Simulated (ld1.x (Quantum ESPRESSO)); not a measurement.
# Pseudopotential generation for Sb: ultrasoft, PBEsol, scalar-relativistic.

antimony, ultrasoft, made with ld1.x (Quantum ESPRESSO) 7.5 (PBEsol, scalar-relativistic). Core [Kr] 4d10, reference 5s2 5p3. Waves: 5s (bound): rcut 1.45, rcutus 1.90 bohr; 5s channel at -0.35 Ry: rcut 1.45, rcutus 1.90 bohr; 5p (bound): rcut 2.60, rcutus 2.80 bohr; 5p channel at 0.65 Ry: rcut 2.60, rcutus 2.80 bohr. Local part: all-electron potential smoothed inside 2.75 bohr (lloc = -2). Core correction: none. Augmentation charge: PSQ, inside the norm-conserving radii.

All-electron outer shells of the reference configuration (PBEsol, scalar-relativistic, ld1.x):

```json
{"shell": "4p", "level (eV)": "-101.63", "outermost node (bohr)": "0.39", "outermost maximum (bohr)": "0.76"}
{"shell": "4d", "level (eV)": "-33.45", "outermost node (bohr)": "0.38", "outermost maximum (bohr)": "0.84"}
{"shell": "5s", "level (eV)": "-12.88", "outermost node (bohr)": "0.95", "outermost maximum (bohr)": "1.90"}
{"shell": "5p", "level (eV)": "-4.84", "outermost node (bohr)": "1.04", "outermost maximum (bohr)": "2.35"}
```

Q: Does the generator finish with these settings?

A: Yes, a potential is produced and its reference levels are reproduced.

Q: Estimate the cutoffs (Ry, on a coarse ladder) from which the occupation-weighted sum of valence levels, in a spherical-Bessel basis at the reference potential, stays within 10 and 1 mRy of its value at 400 Ry.

A: 10 Ry and 18 Ry.

Q: Does the potential have ghost states?

A: No extra level below or beside the all-electron valence levels (s, p, d, f tested).

Q: Is the overlap operator S = 1 + Σ q|β⟩⟨β| positive definite (Bessel basis up to 400 Ry)?

A: Yes: its lowest eigenvalue is 0.35 (s channel).

Q: Which valence shell sets the plane-wave cutoff?

A: 5s: its level needs 12 Ry to come within 1 mRy, against 8 Ry for 5p.

Test run stopped at test 1 of 7 (negative rho).

Time and hardware: the calculation behind this took 0.78 s (wall time) on one thread (processor not recorded).
